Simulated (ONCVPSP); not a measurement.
# Hardness and transferability of assorted potentials

Generated with ld1.x 7.5 (TM, RRKJ, ultrasoft, PAW), atompaw 4.2 or ONCVPSP 4.0.1. The cutoff is in Ry: for ld1.x and atompaw files where the sum of valence levels is converged to 10 mRy in a Bessel basis, for ONCV files where the hardest occupied wave has 1 mHa per electron of residual kinetic energy. The error is the largest all-electron minus pseudo excitation energy over each file’s own test configurations (ionisations up to +4, promotions, holes and added fractions of an electron), all of which were solved. The labels leave out finer settings (local radius, basis sizes, second energies), which also bear on the numbers. Spin-polarised tests are not counted. The rows are a selection from randomly drawn settings: files with unsolved tests, undetermined cutoffs or missed reference levels are left out.

A true bound ghost makes a file unfit for plane-wave use even where its test errors are small: the radial tests pick states by their node count and pass the ghost by.

| element | potential | cutoff (Ry) | largest error (meV) | bound ghosts |
| --- | --- | --- | --- | --- |
| Li | ONCV, PBEsol, scalar-relativistic, rc 0.50/0.50/0.40 (spd), local smoothed, core correction no, reference 1s2, qcut 29/15.9/20.4, projectors 1/2/2 | 416 | +9.4 | d, s |
| Si | ONCV, PBE, scalar-relativistic, rc 1.65/1.45/1.45 (spd), local d, core correction yes, reference 3s2, qcut 4.8/6.1/5.5, projectors 1/2/0 | 17 | +113 | none |
| Mn | ONCV, PBEsol, scalar-relativistic, rc 2.55/2.00/1.60 (spd), local smoothed, core correction yes, reference 3d5 4s1 4p1, qcut 3/5/8.4, projectors 1/1/2 | 61 | -35 | none |
| Ru | ONCV, LDA (Perdew-Wang 92), fully relativistic, rc 2.50/2.25/1.40 (spd), local smoothed, core correction yes, reference 4p6 4d7 5s0.5 5p0.5, qcut 2.2/5.7/7, projectors 2/3/3 | 50 | -3.4 | s |
| Ce | ONCV, PW91, scalar-relativistic, rc 2.35/2.75/2.50/1.10 (spdf), local smoothed, core correction no, reference 4f1 5s2 5p6 5d1 6s1.75 6p0.25, qcut 4.8/5.2/4.3/18.7, projectors 2/3/2/1 | 240 | -11 | s, p |
| Hf | ONCV, PBE, scalar-relativistic, rc 1.10/1.60/1.65 (spd), local smoothed, core correction yes, reference 5s2 5p6 5d1, qcut 4.9/7/5.6, projectors 2/1/1 | 186 | +83 | s, p |
| U | ONCV, PBEsol, scalar-relativistic, rc 2.25/3.20/3.95/1.70 (spdf), local smoothed, core correction no, reference 5f3 6s2 6p6 6d1 7s1.75 7p0.25, qcut 6.4/5/4.7/9.4, projectors 2/2/2/1 | 70 | +79 | none |

(1) Fill in the row for N: ONCV, PBE, scalar-relativistic, rc 0.85/1.55/1.50 (spd), local smoothed, core correction yes, reference 2s1 2p4, qcut 7.9/8.6/5.7, projectors 2/2/2.

(2) Fill in the row for Ag: ONCV, PBE, fully relativistic, rc 1.75/1.65/1.70 (spd), local smoothed, core correction yes, reference 4s2 4p6 4d10 5s1, qcut 9.1/6.9/10.6, projectors 3/1/2.

Answers

(1) cutoff 58 Ry, largest error +691 meV, bound ghosts: none.

(2) cutoff 65 Ry, largest error +3.6 meV, bound ghosts: none.

Time and hardware: 9 timed runs behind this took 5.1 to 10 s of wall time each (median 8.6 s), on one thread (processor not recorded).
